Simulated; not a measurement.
Bh+, configuration [Hg] 5f14 6p5.5 6d4.5 7s2 (fractional occupations, a model configuration). Calculated with a radial shooting solver on a logarithmic mesh with Libxc functionals: Dirac Kohn-Sham, PBE, spin-unpolarised, spherical densities, finite nucleus; open shells are shared between the two j in proportion to 2j + 1; Fermi nuclear charge, rms radius 5.97 fm (estimated from 0.836 A^(1/3) + 0.57 fm).

Radial electron density D(r) = 4 pi r^2 rho(r):

r (bohr)  D(r) (e/bohr)
0.001715          94.11
0.002029          108.8
0.002381          123.5
0.002794          138.4
0.003305          153.3
0.003879          166.0
0.004552          176.2
0.005384          183.2
0.006319          185.6
0.007415          183.4
0.008701          177.5
0.01029           168.8
0.01208           161.1
0.01418           157.3
0.01677           160.6
0.01968           171.6
0.02309           188.2
0.02732           205.5
0.03206           214.4
0.03762           210.9
0.04415           196.7
0.05222           180.8
0.06128           177.4
0.07191           190.3
0.08507           210.4
0.09983           215.2
0.1172            195.3
0.1386            162.3
0.1626            146.2
0.1908            154.6
0.224             166.2
0.2649            152.4
0.3109            114.8
0.3648            79.39
0.4316            64.70
0.5065            64.91
0.5944            62.59
0.7031            51.86
0.8251            38.95
0.9682            28.08
1.136             19.89
1.344             13.42
1.577             8.949
1.851             5.964
2.19              3.952
2.57              2.605
3.015             1.561
3.567            0.7697
4.186            0.3202
4.912            0.1055
5.765           0.02624
6.819          0.004246
8.002         0.0005062

D(r) has 5 maxima, at r = 0.00632, 0.0334, 0.0952, 0.228, 0.523 bohr, and minima at 0.0144, 0.0584, 0.165, 0.456 bohr, inside which lie 2.18, 10.63, 30.33, 63.71 electrons.

The calculation behind this took 0.22 s of wall time on one thread (processor not recorded).
